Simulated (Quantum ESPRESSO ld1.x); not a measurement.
The numbers below are computed, except where a source is named.
The aim is neutral americium in [Rn] 5f7 7s2. What will ld1.x (Quantum ESPRESSO 7.5) do with this input?

```
 &input
    zed=95.0,
    iswitch=1,
    rel=1,
    lsd=1,
    dft='PW',
    config='[Rn] 5f7 7s2',
    verbosity='high',
    xmin=-1.0,
    prefix='ld1',
    max_out_wfc=37,
    file_charge='ld1.rho',
 /
```

Answer. Refused. The program stops in ld1_readin with "wrong xmin": xmin is refused above -2.

Output (excerpt):

```
     Program LD1 v.7.5 starts

 %%%%%%%%%%%%%%%%%%%%%%%%%%%%%%%%%%%%%%%%%%%%%%%%%%%%%%%%%%%%%%%%%%%%%%%%%%%%%%
     Error in routine ld1_readin (1):
     wrong xmin
 %%%%%%%%%%%%%%%%%%%%%%%%%%%%%%%%%%%%%%%%%%%%%%%%%%%%%%%%%%%%%%%%%%%%%%%%%%%%%%

     stopping ...
```

Run on one thread of a shared host, so times are rough (Intel(R) Xeon(R) Processor @ 2.60GHz): 0.48 s of CPU time, 0.52 s wall, peak memory 26 MiB.
